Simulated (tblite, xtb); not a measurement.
C$_{7}$H$_{7}$, charge +1, singlet, at a GFN2-xTB geometry (a state made from the parent by changing its charge). Base run: xtb with GFN1-xTB.

Input for xtb:
```
$ xtb mol.xyz --gfn 1 --chrg 1 --json

# file mol.xyz
14

C      2.30568446    -0.18865821     0.13656519
C      0.81824653    -0.06151433     0.05191609
C      0.21688631     1.18866724    -0.00318613
C     -1.18860959     1.34119294    -0.08926102
C     -1.73139022     0.13989875    -0.10564639
C     -1.38516625    -1.13397187    -0.06419041
C      0.02335585    -1.20311481     0.02106662
H      2.69063443    -0.63797570    -0.77785743
H      2.77990310     0.77774649     0.27219905
H      2.58491984    -0.83776798     0.96362105
H      0.79345558     2.10312363     0.01662329
H     -1.65430724     2.30984961    -0.13117355
H     -2.00156267    -2.01517283    -0.08769711
H      0.45291422    -2.19480151     0.06070089
```

Programs used: tblite, xtb; a row that names a program was run with it.

Variants of this job, named by their change:

```csv
change,ΔE vs base (kJ/mol),HOMO-LUMO gap (eV),G_solv (kcal/mol),SCF cycles
base,0.00,1.80,-,11
gbsa = water,-205.8,1.88,-49.31,10
etemp = 5000,-22.03,2.05,-,13
alpb = acetonitrile,-198.6,1.85,-47.53,10
program = tblite; method = gfn1; option = --grad,0.00,-,-,-
"program = tblite; method = gfn1; option = (--efield, 0,0,0.1)",0.27,-,-,-
program = tblite; method = gfn1,0.00,-,-,-
alpb = ch2cl2,-195.3,1.86,-46.72,10
```

ALPB and GBSA are two models with their own fitted parameters for each solvent, which aren't always the measured dielectric constant.
